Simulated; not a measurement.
The numbers below are computed, except where a source is named.
Exchange energies: the exact (Fock) value of the Kohn-Sham orbitals and density-functional approximations, as 100 (|E| - |E exact|)/|E exact|, negative where the magnitude is too small. Species: Fm77+ [Ar] 3d5; Po+ [Hg] 6p3; Be+ [He] 2s1; Ti4+ [Ar]; Rg [Rn] 5f14 6d10 7s1. Level of theory: non-relativistic Kohn-Sham, exchange-only PBE, spin-polarised, spherical densities, point nucleus (a radial shooting solver on a logarithmic mesh with Libxc functionals). Every spin shell is full or empty, so the densities are truly spherical. Functionals are evaluated on that one density, not self-consistently.

functional	Fm77+	Po+	Be+	Ti4+	Rg
exact (hartree)	-266.529	-372.920	-2.49336	-39.6568	-586.827
LDA	-5.72	-3.75	-13.40	-7.28	-3.29
B88	-0.06	+0.04	-0.20	-0.02	+0.02
PBE	-0.59	-0.37	-1.18	-0.55	-0.35
PBEsol	-2.65	-1.79	-5.55	-3.25	-1.59
revPBE	-0.33	-0.28	+0.17	-0.21	-0.29
OPTX	+1.04	+1.92	-0.04	+0.22	+2.24
WC	-1.16	-0.63	-3.24	-1.44	-0.56
TPSS	-0.32	-0.46	+0.42	+0.13	-0.52
SCAN	+0.09	+0.03	+0.02	+0.30	-0.06
r2SCAN	-0.17	-0.21	-0.01	0.00	-0.27
MS2	-0.63	-0.69	+0.53	-0.04	-0.71
Tao-Mo	-0.84	-0.86	+0.57	-0.30	-0.84
TASK	-2.13	-1.80	-1.16	-2.86	-1.62
MVS	-0.13	+0.06	-0.06	-0.18	+0.01

Cost: 5 timed runs behind this took 0.12 to 0.54 s of wall time each (median 0.18 s), on one thread (processor not recorded).
